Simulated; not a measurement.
Reactions of C$_{8}$H$_{14}$ClNOZr, SMILES `C[O][Zr]1234([Cl])([N](C)C)[CH]5[CH]1[CH]2[CH]3[CH]54`.

Gas-phase electronic energies from the program, PBE0-D4/def2-TZVP geometries. CBS: MP2 limit from def2 TZ/QZ plus the TZ coupled-cluster correction, frozen cores. This one scheme is used for every species. Functionals use def2-TZVPP. B3LYP here is the variant with VWN-RPA as its local correlation; programs differ in this. Elements past krypton have def2 core potentials. For In, Zr outer-core shells are correlated without core-valence functions, which leaves a few kJ/mol of doubt a bond. One conformer a species, not always the lowest. Close contacts that the SMILES don't draw, and that count in the energies: H···Zr 2.67 Å in `C[O][Zr]1234([N](C)C)([N](C)C)[C@H]5[C@@H]1[C@@H]2[C@@H]3[C@H]54`; H···Zr 2.55 Å in `C[N](C)[Zr]1234([CH3])([Cl])[C@H]5[C@@H]1[C@@H]2[C@@H]3[C@H]54`; H···Zr 2.69 Å in `C[O][Zr]1234([CH3])([N](C)C)[C@H]5[C@@H]1[C@@H]2[C@@H]3[C@H]54`; Cl···B 2.32 Å in `CB([SiH3])CCl`.

| reaction | r2SCAN-D4 (kcal/mol) | PBE0-D4 (kcal/mol) | B3LYP-D4 (kcal/mol) | CCSD(T)/CBS(def2) (kcal/mol) |
| --- | --- | --- | --- | --- |
| `C[O][Zr]1234([Cl])([N](C)C)[C@H]5[C@@H]1[C@@H]2[C@@H]3[C@H]54` + NH₃ → `C[O][Zr]1234([NH2])([N](C)C)[C@H]5[C@@H]1[C@@H]2[C@@H]3[C@H]54` + HCl | 30.7 | 30.5 | 29.7 | 29.9 |
| `C[O][Zr]1234([Cl])([N](C)C)[C@H]5[C@@H]1[C@@H]2[C@@H]3[C@H]54` + H–F → `C[O][Zr]1234([F])([N](C)C)[C@H]5[C@@H]1[C@@H]2[C@@H]3[C@H]54` + HCl | -0.8 | 1.1 | -0.7 | 2.2 |
| `C[O][Zr]1234([Cl])([N](C)C)[C@H]5[C@@H]1[C@@H]2[C@@H]3[C@H]54` + `C[N](C)[In]([NH2])[Cl]` → `C[O][Zr]1234([N](C)C)([N](C)C)[C@H]5[C@@H]1[C@@H]2[C@@H]3[C@H]54` + `[NH2][In]([Cl])[Cl]` | 1.8 | 2.0 | 2.4 | 3.2 |
| `C[O][Zr]1234([Cl])([N](C)C)[C@H]5[C@@H]1[C@@H]2[C@@H]3[C@H]54` + CH₄ → `C[N](C)[Zr]1234([CH3])([Cl])[C@H]5[C@@H]1[C@@H]2[C@@H]3[C@H]54` + CH₃OH | 43.9 | 42.0 | 45.3 | 41.5 |
| `C[O][Zr]1234([Cl])([N](C)C)[C@H]5[C@@H]1[C@@H]2[C@@H]3[C@H]54` + dimethylamine → `C[O][Zr]1234([N](C)C)([N](C)C)[C@H]5[C@@H]1[C@@H]2[C@@H]3[C@H]54` + HCl | 29.0 | 29.3 | 29.0 | 27.5 |
| `C[O][Zr]1234([Cl])([N](C)C)[C@H]5[C@@H]1[C@@H]2[C@@H]3[C@H]54` + `C[N](C)[Zr]([OH])([N](C)C)[N](C)C` → `C[O][Zr]1234([OH])([N](C)C)[C@H]5[C@@H]1[C@@H]2[C@@H]3[C@H]54` + `C[N](C)[Zr]([Cl])([N](C)C)[N](C)C` | -1.8 | -1.3 | -1.2 | -0.7 |
| `C[O][Zr]1234([Cl])([N](C)C)[C@H]5[C@@H]1[C@@H]2[C@@H]3[C@H]54` + H₂O → `C[O][Zr]1234([OH])([N](C)C)[C@H]5[C@@H]1[C@@H]2[C@@H]3[C@H]54` + HCl | 14.7 | 15.6 | 14.1 | 15.9 |
| `C[O][Zr]1234([Cl])([N](C)C)[C@H]5[C@@H]1[C@@H]2[C@@H]3[C@H]54` + CH₄ → `C[O][Zr]1234([CH3])([N](C)C)[C@H]5[C@@H]1[C@@H]2[C@@H]3[C@H]54` + HCl | 54.6 | 53.6 | 54.7 | 52.3 |
| `C[O][Zr]1234([Cl])([N](C)C)[C@H]5[C@@H]1[C@@H]2[C@@H]3[C@H]54` + `CCB(C)[SiH3]` → `C[O][Zr]1234([CH3])([N](C)C)[C@H]5[C@@H]1[C@@H]2[C@@H]3[C@H]54` + `CB([SiH3])CCl` | 54.1 | 53.9 | 54.7 | 53.2 |

Largest T1 diagnostic: 0.015, for `C[N](C)[Zr]([Cl])([N](C)C)[N](C)C`.

Wall times of runs on species here (2 to 34 atoms): PBE0-D4/def2-TZVPP single point (20 runs), 0.15 to 15 s each on 2 to 11 threads, plus one NVIDIA H100 GPU for 10 of the runs; B3LYP-D4/def2-TZVPP single point (20 runs), 0.25 to 15 s each on 2 to 11 threads, plus one NVIDIA H100 GPU for 10 of the runs; r2SCAN-D4/def2-TZVPP single point (20 runs), 0.45 to 21 s each on 2 to 11 threads, plus one NVIDIA H100 GPU for 10 of the runs; PBE0-D4/def2-TZVP vibrational analysis (8 runs), 0.8 s to 2.7 min each on 2 threads; PBE0-D4/def2-TZVP relaxation (20 runs), 0.65 s to 3.5 min each on 2 to 11 threads, plus one NVIDIA H100 GPU for 10 of the runs; CCSD(T)/def2-TZVPP single point (20 runs), 0.25 s to 13 min each on 2 to 11 threads, plus one NVIDIA H100 GPU for 10 of the runs. They ran on various AMD EPYC, Arm Neoverse and Intel Xeon processors (where recorded). Some hosts and some GPUs were shared, and the program was a development build.
